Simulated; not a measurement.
Results of a calculation; reference values are marked as such.
Q: Ionisation of Am72+, [Ar] 3d5, to Am73+, [Ar] 3d4, under several functionals. Dirac Kohn-Sham, spin-unpolarised, spherical densities, finite nucleus; open shells fill j = l - 1/2 first; a radial shooting solver on a logarithmic mesh with Libxc functionals. Known Delta-SCF values: XLYP 8954.8 eV. What does PBEsol give, and what is its highest occupied eigenvalue?

A: 8953.5 eV by Delta-SCF; the 3d5/2 eigenvalue is -8861.4 eV. NIST: 8950 eV (theoretical).

Beside tabulated values, note that spin-unpolarised runs miss the spin-polarisation part of the exchange energy of open shells.

Time and hardware: 14 timed runs behind this needed 0.07 to 0.08 s of wall time each (median 0.07 s), on one thread (processor not recorded).
